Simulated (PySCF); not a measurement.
How do the members of this family differ from one of them?

PySCF, CAM-B3LYP/def2-SVPD, density fitting, gas phase; each molecule at its own PBE0-D3(BJ)/def2-SVP geometry, one conformer. Singlet excitations by full TDDFT with frozen cores, triplets by Tamm–Dancoff TDDFT and ionisation energies by ΔSCF, from the lowest of the holes tried. 

Torsions of the conformers computed, which needn't be the lowest (atom-mapped SMILES):
- `[CH3:1][NH:2][CH:3]1[SiH2:4][CH2:5][SiH2:6]1`: C1–N2–C3–Si4 -173°
- `[NH2:1][C:2](=[O:3])[CH:4]1[SiH2:5][CH2:6][SiH2:7]1`: N1–C2–C4–Si5 -136°, H–N1–C2–O3 180°, H–N1–C2–O3 0°
- `[O:1]=[C:2]([CH:3]1[SiH2:4][CH2:5][SiH2:6]1)[C:7]([F:8])([F:9])[F:10]`: O1–C2–C3–Si4 63°, O1–C2–C7–F8 -120°
- `[GeH3:1][O:2][CH:3]1[SiH2:4][CH2:5][SiH2:6]1`: Ge1–O2–C3–Si4 64°
- `[cH:1]1[cH:2][cH:3][n:4]([CH:5]2[SiH2:6][CH2:7][SiH2:8]2)[cH:9]1`: C3–N4–C5–Si6 -57°
- `[CH3:1][C:2](=[O:3])[NH:4][CH:5]1[SiH2:6][CH2:7][SiH2:8]1`: C1–C2–N4–C5 -179°, C2–N4–C5–Si6 19°

Reference: `CNC1[SiH2]C[SiH2]1`, with HOMO energy -7.72 eV, LUMO energy 0.79 eV, lowest singlet excitation 5.42 eV, lowest triplet excitation 5.21 eV, mean polarisability 97.4 au, dipole moment 1.17 D and vertical ionisation energy 8.42 eV.

Changes against it:

```
                 molecule  Δ HOMO energy (eV)  Δ LUMO energy (eV)  Δ lowest singlet excitation (eV)  Δ lowest triplet excitation (eV)  Δ mean polarisability (au)  Δ dipole moment (D)  Δ vertical ionisation energy (eV)
[GeH3][O]C1[SiH2]C[SiH2]1               -0.61               -0.28                             +0.21                             +0.08                       +13.0                +0.16                              +0.45
c1ccn(C2[SiH2]C[SiH2]2)c1               +0.44               -0.21                             +0.04                             -0.95                       +30.2                +1.49                              -0.52
  CC(=O)NC1[SiH2]C[SiH2]1               -0.86               -0.03                             +0.58                             +0.06                       +12.8                +2.36                              +0.76
```

Rows whose labels were lost:

```
row  Δ HOMO energy (eV)  Δ LUMO energy (eV)  Δ lowest singlet excitation (eV)  Δ lowest triplet excitation (eV)  Δ mean polarisability (au)  Δ dipole moment (D)  Δ vertical ionisation energy (eV)
  P               -1.28               -0.04                             +0.52                             +0.32                        -0.2                +1.89                              +1.31
  Q               -1.94               -1.19                             -0.91                             -1.25                        +3.4                +2.24                              +2.66
```

Problem. Which row belongs to which of `NC(=O)C1[SiH2]C[SiH2]1` and `O=C(C1[SiH2]C[SiH2]1)C(F)(F)F`?

Solution. P = `NC(=O)C1[SiH2]C[SiH2]1` and Q = `O=C(C1[SiH2]C[SiH2]1)C(F)(F)F`. P and Q are told apart most clearly by the lowest triplet excitation (+0.32 against -1.25 eV).

Problem. Which row has the smallest HOMO–LUMO gap and which the largest, and does the HOMO or the LUMO shift more there?

Solution. Smallest, counted from the reference: `c1ccn(C2[SiH2]C[SiH2]2)c1`, -0.65 eV (HOMO +0.44, LUMO -0.21), the larger shift being that of the HOMO. Largest: P, +1.24 eV (HOMO -1.28, LUMO -0.04), the larger shift being that of the HOMO.

Cost: 6 timed runs behind this (TDDFT CAM-B3LYP/def2-SVPD; inputs of 16 to 20 atoms) needed 1.7 to 22 min of wall time each (median 3.1 min), on one thread of AMD EPYC 9R45 or Arm Neoverse N1 (where recorded). Some hosts were shared, so the times are rough.
